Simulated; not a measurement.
C6H18Mo⁺, that is MoMe6 with one electron fewer. Charge 1, multiplicity 2. Geometry r2SCAN-D4/def2-SVP, that of the neutral singlet; atoms count from 1.

Cartesian coordinates in Å:
```
Mo 0.120 0.178 -0.070
C 0.561 -1.670 1.009
H -0.260 -2.388 1.127
H 0.884 -1.326 2.008
H 1.414 -2.169 0.520
C 2.215 0.235 0.217
H 2.599 0.075 1.235
H 2.447 1.273 -0.095
H 2.724 -0.456 -0.475
C -1.593 -0.126 1.252
H -1.905 -1.161 1.438
H -2.415 0.413 0.747
H -1.390 0.373 2.215
C -0.279 2.103 0.710
H 0.091 2.180 1.746
H -1.310 2.480 0.666
H 0.364 2.736 0.065
C -1.088 -1.355 -1.052
H -1.815 -0.862 -1.718
H -1.615 -2.068 -0.405
H -0.361 -1.905 -1.676
C 0.133 0.737 -2.109
H 0.393 -0.026 -2.856
H 0.913 1.525 -2.115
H -0.828 1.202 -2.386
```

In the def2 sets Mo takes a core potential; there is no spin–orbit coupling.

Question: Estimate the Mulliken populations from the PBE0/def2-TZVP orbitals of the program.

Answer: 
```json
{"atom": "Mo1", "charge (e)": "0.64", "spin (α − β)": "0.11", "d electrons": "4.25"}
{"atom": "C2", "charge (e)": "-0.46", "spin (α − β)": "0.10", "d electrons": "–"}
{"atom": "H3", "charge (e)": "0.17", "spin (α − β)": "0.03", "d electrons": "–"}
{"atom": "H4", "charge (e)": "0.19", "spin (α − β)": "0.00", "d electrons": "–"}
{"atom": "H5", "charge (e)": "0.18", "spin (α − β)": "0.00", "d electrons": "–"}
{"atom": "C6", "charge (e)": "-0.56", "spin (α − β)": "0.18", "d electrons": "–"}
{"atom": "H7", "charge (e)": "0.20", "spin (α − β)": "0.00", "d electrons": "–"}
{"atom": "H8", "charge (e)": "0.19", "spin (α − β)": "0.00", "d electrons": "–"}
{"atom": "H9", "charge (e)": "0.21", "spin (α − β)": "0.00", "d electrons": "–"}
{"atom": "C10", "charge (e)": "-0.47", "spin (α − β)": "0.10", "d electrons": "–"}
{"atom": "H11", "charge (e)": "0.17", "spin (α − β)": "0.03", "d electrons": "–"}
{"atom": "H12", "charge (e)": "0.20", "spin (α − β)": "0.00", "d electrons": "–"}
{"atom": "H13", "charge (e)": "0.19", "spin (α − β)": "0.00", "d electrons": "–"}
{"atom": "C14", "charge (e)": "-0.56", "spin (α − β)": "0.18", "d electrons": "–"}
{"atom": "H15", "charge (e)": "0.21", "spin (α − β)": "0.00", "d electrons": "–"}
{"atom": "H16", "charge (e)": "0.20", "spin (α − β)": "0.00", "d electrons": "–"}
{"atom": "H17", "charge (e)": "0.19", "spin (α − β)": "0.00", "d electrons": "–"}
{"atom": "C18", "charge (e)": "-0.46", "spin (α − β)": "0.10", "d electrons": "–"}
{"atom": "H19", "charge (e)": "0.19", "spin (α − β)": "0.00", "d electrons": "–"}
{"atom": "H20", "charge (e)": "0.17", "spin (α − β)": "0.03", "d electrons": "–"}
{"atom": "H21", "charge (e)": "0.20", "spin (α − β)": "0.00", "d electrons": "–"}
{"atom": "C22", "charge (e)": "-0.56", "spin (α − β)": "0.18", "d electrons": "–"}
{"atom": "H23", "charge (e)": "0.20", "spin (α − β)": "0.00", "d electrons": "–"}
{"atom": "H24", "charge (e)": "0.19", "spin (α − β)": "0.00", "d electrons": "–"}
{"atom": "H25", "charge (e)": "0.21", "spin (α − β)": "0.00", "d electrons": "–"}
```
Mulliken values depend strongly on the basis.

Question: Where does the spin sit?

Answer: Summed by element: Mo 0.11, C 0.83, H 0.06, of 1 unpaired in all. Largest on single atoms: C14 0.18, C6 0.18, C22 0.18.

Question: And the Mayer bond orders between heavy atoms (over 0.3)?

Answer: Mo1–C2 0.94 (2.19 Å); Mo1–C6 0.97 (2.11 Å); Mo1–C10 0.94 (2.18 Å); Mo1–C14 0.97 (2.11 Å); Mo1–C18 0.94 (2.19 Å); Mo1–C22 0.97 (2.11 Å).
